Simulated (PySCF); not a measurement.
Isomers of C6H11F3, mass 140.081 u with the commonest isotopes. Theory: PBE0/pcSseg-1 in PySCF (dipole) on a GFN2-xTB geometry, gas phase. One conformer each, none proved a minimum here; rigid rotors.

Question: Order these by rotational constant A, smallest first.
A. `[CH3:1][C@@H:2]([CH2:3][F:4])[CH2:5][C@@H:6]([F:7])[CH2:8][F:9]` with C1–C2–C3–F4 62°, C1–C2–C5–C6 63°, C2–C5–C6–F7 55°, C5–C6–C8–F9 -45°
B. `[CH3:1][C@@H:2]([CH:3]([F:4])[F:5])[C:6]([CH3:7])([CH3:8])[F:9]` with C1–C2–C3–F4 -71°, C1–C2–C6–C7 64°
C. `[CH3:1][CH:2]([CH3:3])[C@@:4]([CH3:5])([F:6])[CH:7]([F:8])[F:9]` with C1–C2–C4–C5 -57°, C2–C4–C7–F8 48°
D. `[CH3:1][C@@H:2]([CH2:3][CH2:4][F:5])[CH2:6][CH:7]([F:8])[F:9]` with C1–C2–C3–C4 67°, C2–C3–C4–F5 76°, C1–C2–C6–C7 176°, C2–C6–C7–F8 -51°

Answer: D (1948 MHz), C (2239 MHz), B (2353 MHz), A (2516 MHz).

Question: Order these by out-of-plane moment Σ m c² = (Ia + Ib − Ic)/2, largest first.
A. `[CH3:1][C@@H:2]([CH:3]([F:4])[F:5])[C:6]([CH3:7])([CH3:8])[F:9]` with C1–C2–C3–F4 -71°, C1–C2–C6–C7 64°
B. `[CH3:1][C@@H:2]([CH2:3][F:4])[CH2:5][C@@H:6]([F:7])[CH2:8][F:9]` with C1–C2–C3–F4 62°, C1–C2–C5–C6 63°, C2–C5–C6–F7 55°, C5–C6–C8–F9 -45°
C. `[CH3:1][CH:2]([CH3:3])[C@@:4]([CH3:5])([F:6])[CH:7]([F:8])[F:9]` with C1–C2–C4–C5 -57°, C2–C4–C7–F8 48°
D. `[CH3:1][C@@H:2]([CH2:3][CH2:4][F:5])[CH2:6][CH:7]([F:8])[F:9]` with C1–C2–C3–C4 67°, C2–C3–C4–F5 76°, C1–C2–C6–C7 176°, C2–C6–C7–F8 -51°

Answer: A (97.33 u·Å²), C (80.74 u·Å²), D (73.68 u·Å²), B (49.98 u·Å²).

Question: Order these by radius of gyration √(Σ m r²/M), largest first.
A. `[CH3:1][C@@H:2]([CH2:3][CH2:4][F:5])[CH2:6][CH:7]([F:8])[F:9]` with C1–C2–C3–C4 67°, C2–C3–C4–F5 76°, C1–C2–C6–C7 176°, C2–C6–C7–F8 -51°
B. `[CH3:1][CH:2]([CH3:3])[C@@:4]([CH3:5])([F:6])[CH:7]([F:8])[F:9]` with C1–C2–C4–C5 -57°, C2–C4–C7–F8 48°
C. `[CH3:1][C@@H:2]([CH2:3][F:4])[CH2:5][C@@H:6]([F:7])[CH2:8][F:9]` with C1–C2–C3–F4 62°, C1–C2–C5–C6 63°, C2–C5–C6–F7 55°, C5–C6–C8–F9 -45°
D. `[CH3:1][C@@H:2]([CH:3]([F:4])[F:5])[C:6]([CH3:7])([CH3:8])[F:9]` with C1–C2–C3–F4 -71°, C1–C2–C6–C7 64°

Answer: C (2.342 Å), A (2.167 Å), D (2.020 Å), B (1.973 Å).

| SMILES | point group | Ia (u·Å²) | Ib (u·Å²) | Ic (u·Å²) | κ | μa (D) | μb (D) | μc (D) |
| --- | --- | --- | --- | --- | --- | --- | --- | --- |
| C[C@@H](C(F)F)C(C)(C)F | C1 | 214.74 | 454.05 | 474.13 | -0.93 | 1.98 | 1.45 | 0.46 |
| CC(C)[C@@](C)(F)C(F)F | C1 | 225.75 | 400.16 | 464.42 | -0.70 | 1.59 | 0.43 | 0.65 |
| C[C@@H](CF)C[C@@H](F)CF | C1 | 200.88 | 617.19 | 718.11 | -0.87 | 0.15 | 1.29 | 1.06 |
| C[C@@H](CCF)CC(F)F | C1 | 259.48 | 472.00 | 584.13 | -0.62 | 3.40 | 1.10 | 0.27 |

Time and hardware: 4 timed runs behind this (PBE0/pcSseg-1 NMR shielding; inputs of 20 atoms) took 37 to 80 s of wall time each, on one thread of Arm Neoverse N1 or Arm Neoverse V1. The hosts were shared with other jobs, which can slow a run.
